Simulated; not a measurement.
Reactions of C₂H₆SSi (`[SiH3]CC=S`).

Program: an electronic-structure code. Geometries: PBE0-D4/def2-TZVP. ΔE: electronic, gas phase. CCSD(T)/CBS is the MP2 limit (def2-TZVPP, def2-QZVPP) plus CCSD(T) − MP2 in def2-TZVPP, frozen cores. This one scheme is used for every species. Functionals use def2-TZVPP. B3LYP here is the variant with VWN-RPA as its local correlation; programs differ in this. For Ga, Ge, Se outer-core shells are correlated without core-valence functions, which leaves a few kJ/mol of doubt a bond. Scalar relativity is left out up to krypton. One conformer a species, not always the lowest.

```tsv
reaction	B3LYP-D4 (kJ/mol)	B2PLYP (kJ/mol)	HF/CBS(def2) (kJ/mol)	CCSD(T)/CBS(def2) (kJ/mol)
`[SiH3]CC=S` + `F[Si@H]1[GaH][C@@H]1[SiH3]` → `[SiH3][SiH2]CC=S` + `F[SiH]1[CH2][GaH]1`	20	25	36	24
`[SiH3]CC=S` → `CC1[SiH2]S1`	-58	-61	-50	-70
`[SiH3]CC=S` + H₂Se → `[SiH3]C[SeH]` + `C=S`	40	37	36	33
`[SiH3]CC=S` + `[SH][GeH3]` → `[SiH3][S][GeH3]` + `CC=S`	-59	-60	-64	-63
`[SiH3]CC=S` + `C[O][Ga]([NH2])[Cl]` → `[NH2][Ga]([Cl])[O][SiH3]` + `CCC=S`	-152	-159	-179	-161
`[SiH3]CC=S` + `OB[SiH3]` → `[SiH3]BO[SiH3]` + `CC=S`	-81	-84	-106	-81
`[SiH3]CC=S` + `CO[B]([AlH2])[SiH3]` → `[AlH2][B]([SiH3])O[SiH3]` + `CCC=S`	-122	-128	-139	-135
`[SiH3]CC=S` + `C[SeH]` → `C[Se]CC=S` + SiH₄	24	27	40	25
`[SiH3]CC=S` + `SC1CO1` → `[SiH3]SC1CO1` + `CC=S`	-56	-57	-61	-58
`[SiH3]CC=S` + `C[SiH2]B(F)S` → `FB(S)[SiH2][SiH3]` + `CCC=S`	34	34	32	34
```

Largest T1 diagnostic: 0.016, for `C=S`.

Wall times of runs on species here (3 to 13 atoms): PBE0-D4/def2-TZVPP single point (25 runs), 0.45 to 10 s each on 2 to 4 threads; PBE0-D4/def2-TZVP vibrational analysis (20 runs), 4.5 s to 4.4 min each on 2 to 4 threads, plus one NVIDIA H100 GPU for one of the runs. They ran on various AMD EPYC, Arm Neoverse and Intel Xeon processors (where recorded). Some hosts and some GPUs were shared with other jobs. The program was a development build.
